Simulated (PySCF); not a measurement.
# Bond curve of SiAt

Set-up: PySCF, scalar-relativistic core potentials, basis sets Si def2-TZVPP, At def2-TZVPP with ECP60. Energies in eV from Si + At in their ground configurations at the same level. State: ²Π (doublet), unpaired electrons π ↑.

```csv
R (Å),PW91,r²SCAN0,UHF-CCSD,UHF-SCS-MP2
2.188,-2.207,-1.985,,-1.838
2.290,-2.781,-2.535,-2.222,-2.403
2.391,-3.098,-2.827,-2.530,-2.706
2.468,-3.215,-2.924,-2.638,-2.809
2.544,-3.256,-2.945,-2.667,-2.835
2.620,-3.238,-2.909,-2.638,-2.803
2.722,-3.150,-2.795,-2.533,-2.695
2.849,-2.971,-2.585,-2.331,-2.490
3.002,-2.698,-2.276,-2.031,-2.186
3.205,-2.299,-1.829,,-1.602
```

**Question.** Put a parabola through the three lowest points of the PW91 curve and estimate Re, k and ωe (reduced mass 24.69 u; 1 eV/Å² = 0.16022 mdyn/Å; ωe = 1302.8·√(k/μ) cm⁻¹).

**Answer.** Through R = 2.468, 2.544, 2.62 Å the second-order coefficient is 5.11 eV/Å², so Re ≈ 2.559 Å, k ≈ 1.64 mdyn/Å and ωe ≈ 335 cm⁻¹. A polynomial fit of higher order to the unrounded PW91 energies gives Re = 2.556 Å, k = 1.51 mdyn/Å, ωe = 322 cm⁻¹; anharmonicity and rounding make the difference.

The higher-order fit for each curve: PW91: Re = 2.556 Å, ωe = 322 cm⁻¹, De = 3.26 eV; r²SCAN0: Re = 2.530 Å, ωe = 338 cm⁻¹, De = 2.95 eV; UHF-CCSD: Re = 2.540 Å, ωe = 335 cm⁻¹, De = 2.67 eV; UHF-SCS-MP2: Re = 2.536 Å, ωe = 336 cm⁻¹, De = 2.84 eV.

Correlated steps freeze 9 core orbitals. These are scalar-relativistic numbers at best; spin–orbit coupling would shift them, the dissociation energy most. The state was picked by a PBE0 search and need not be the measured ground state.
